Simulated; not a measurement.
Hg, 80 electrons, occupied as [Hg] (the NIST ground configuration). Calculated with a radial shooting solver on a logarithmic mesh with Libxc functionals: Dirac Kohn-Sham, PBEsol, spin-unpolarised, spherical densities, point nucleus.

Normalised radial functions P(r) = r R(r) (large component), r in bohr:

```
   r/bohr * 5p3/2, o 5d3/2, + 6s1/2 (the largest magnitude, 1.13, reaches the edge; | marks zero, & curves that meet)
 0.001814                             &+
 0.002112                             &+
 0.002458                             &+
 0.002862                             &+
 0.003332                             &+
 0.003879                             &+
 0.004516                             o&
 0.005257                             o*+
  0.00612                             o*+
 0.007068                             o*+
 0.008228                             o &
 0.009579                             o+*
  0.01115                             o+*
  0.01298                             o+ *
  0.01511                             o+  *
  0.01759                             &   *
  0.02048                             +o   *
  0.02384                            +|o    *
  0.02776                            +|o     *
  0.03232                           + | o    *
  0.03762                           + | o    *
   0.0438                           + |  o   *
  0.05099                           + |   o *
  0.05936                           + |   *o
   0.0691                            +|*    o
  0.08044                           * +      o
  0.09365                        *    | +    o
    0.109                     *       |  +   o
   0.1269                   *         |  +  o
   0.1478                   *         |  + o
    0.172                      *      | &
   0.2002                           & +
   0.2331                        o  + |   *
   0.2714                    o    +   |         *
   0.3159                   o    +    |             *
   0.3678                   o     +   |             *
   0.4282                     o      +|         *
   0.4985                          o  | &
   0.5803                     *       |  o  +
   0.6756            *                |       + o
   0.7865     *                       |      +       o
   0.9083  *                          |    +             o
    1.057   *                         |+                    o
    1.231      *                 +    |                     o
    1.433            *      +         |                   o
    1.668               + *           |                o
    1.942             +        *      |             o
    2.261             +           *   |         o
    2.632              +            * |      o
    3.064                +           *|    o
    3.567                  +          *  o
    4.153                     +       * o
    4.835                        +    *o
    5.628                          +  &
    6.552                           + &
    7.628                            +&
     8.88                             &
```

5p3/2: eigenvalue -61.606 eV, 3 radial nodes at r = 0.0741, 0.212, 0.518 bohr, <r> = 1.07 bohr, 90 % of the charge inside 1.55 bohr. 5d3/2: eigenvalue -11.018 eV, 2 radial nodes at r = 0.187, 0.540 bohr, <r> = 1.46 bohr, 90 % of the charge inside 2.28 bohr. 6s1/2: eigenvalue -6.879 eV, 5 radial nodes at r = 0.0194, 0.0781, 0.201, 0.456, 1.08 bohr, <r> = 2.68 bohr, 90 % of the charge inside 4.02 bohr.

Run time: the run behind this needed 0.18 s of wall time on one thread of Arm Neoverse V2. The host was shared with other jobs.
